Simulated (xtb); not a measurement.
Someone meant to run xtb with GFN2-xTB with ALPB(water) on NO, charge +1, singlet, at a GFN2-xTB geometry (a state made from the parent by changing its charge).

xtb was given this input:
```
$ xtb mol.xyz --gfn 2 --chrg 1 --uhf 0 --alpb water --json

# file mol.xyz
2

N    -0.00000000   -0.00000000   -1.06023653
O     0.00000000    0.00000000    0.92770696
```

It wrote (shortened):

```
   ID    Z sym.   atoms
    1    7 N      1
    2    8 O      2

           -------------------------------------------------
          |                Calculation Setup                |
           -------------------------------------------------

molecular fragmentation (1/2 indicates fragments):
12
# atoms in fragment 1/2:     1     1
 fragment masses (1/2) :       14.01       16.00
CMA distance (Bohr)    :   3.757
constraining FC (au)   :  0.0500

           -------------------------------------------------
          |                 G F N 2 - x T B                 |
           -------------------------------------------------

      * Solvation model:               ALPB
        Solvent                        water
        Parameter file                 internal GFN2-xTB/ALPB
        Dielectric constant                8.0200E+01
        Reference state                gsolv [1 M gas/solution]
        Free energy shift                  1.0808E-03 Eh       6.7819E-01 kcal/mol
        Temperature                        2.9815E+02 K
        Density                            1.0000E+00 kg/L
        Solvent mass                       1.8000E+01 g/mol
        Interaction kernel             P16
        Born radius scaling (c1)           1.4744E+00
        Born radii integrator          GBOBC
        Born offset                        0.0000E+00 a0       0.0000E+00 AA
        H-bond correction              true
        Ion screening                  false
        Surface tension                    1.0000E-05 Eh       1.5569E+01 dyn/cm
        Grid points                               230 per atom

          ...................................................
          :                      SETUP                      :
          :.................................................:
          :  # basis functions                   8          :
          :  # atomic orbitals                   8          :
          :  # shells                            4          :
          :  # electrons                        10          :
          :  max. iterations                   250          :
          :  Hamiltonian                  GFN2-xTB          :
          :  restarted?                      false          :
          :  GBSA solvation                   true          :
          :  PC potential                    false          :
          :  electronic temp.          300.0000000     K    :
          :  accuracy                    1.0000000          :
[...]
         :: total energy              -5.985801201905 Eh    ::
[...]
         1        2.0000           -0.8164893             -22.2178
         2        2.0000           -0.7769170             -21.1410
         3        2.0000           -0.6660224             -18.1234
         4        2.0000           -0.6386890             -17.3796
         5        2.0000           -0.6386890             -17.3796 (HOMO)
         6        0.0000           -0.6067724             -16.5111 (LUMO)
         7        0.0000           -0.6067724             -16.5111
         8                         -0.5277301             -14.3603
      -------------------------------------------------------------
                  HL-Gap            0.0319166 Eh            0.8685 eV
             Fermi-level           -0.6227307 Eh          -16.9454 eV

     #   Z          covCN         q      C6AA      α(0)
     1   7 N        0.107     0.849    12.683     5.329
     2   8 O        0.107     0.151    13.638     4.865

 Mol. C6AA /au·bohr⁶  :         52.439387
 Mol. C8AA /au·bohr⁸  :       1106.111502
 Mol. α(0) /au        :         10.194829

Wiberg/Mayer (AO) data.
largest (>0.10) Wiberg bond orders for each atom

 ---------------------------------------------------------------------------
     #   Z sym  total        # sym  WBO       # sym  WBO       # sym  WBO
 ---------------------------------------------------------------------------
     1   7 N    2.757 --     2 O    2.757
     2   8 O    2.757 --     1 N    2.757
 ---------------------------------------------------------------------------

Topologies differ in total number of bonds
Writing topology from bond orders to xtbtopo.mol

molecular dipole:
                 x           y           z       tot (Debye)
 q only:        0.000       0.000      -1.436
   full:        0.000      -0.000      -1.244       3.161
molecular quadrupole (traceless):
                xx          xy          yy          xz          yz          zz
 q only:       -1.936       0.000      -1.936       0.000       0.000       3.872
  q+dip:       -2.352       0.000      -2.352       0.000      -0.000       4.703
   full:       -1.911       0.000      -1.911       0.000      -0.000       3.822

           -------------------------------------------------
          | TOTAL ENERGY               -5.985801201905 Eh   |
          | GRADIENT NORM               0.239404363878 Eh/α |
          | HOMO-LUMO GAP               0.868494969840 eV   |
           -------------------------------------------------

normal termination of xtb
```

### Question
Find the mistake and give the fix.

### Answer
Coordinates in bohr were typed where the program reads ångström. The run ends without an error, but with the wrong result: -5.98580 Eh against -6.42544 Eh for the correct input (275.9 kcal/mol). Signs: gap 0.87 eV in place of 4.84 eV; gradient norm 0.239 Eh/bohr in place of 0.008 Eh/bohr. Mend: convert the coordinates to ångström or declare the unit.
```diff
-N    -0.00000000   -0.00000000   -1.06023653
-O     0.00000000    0.00000000    0.92770696
+N     -0.00000000    -0.00000000    -0.56105301
+O      0.00000000     0.00000000     0.49092138
```
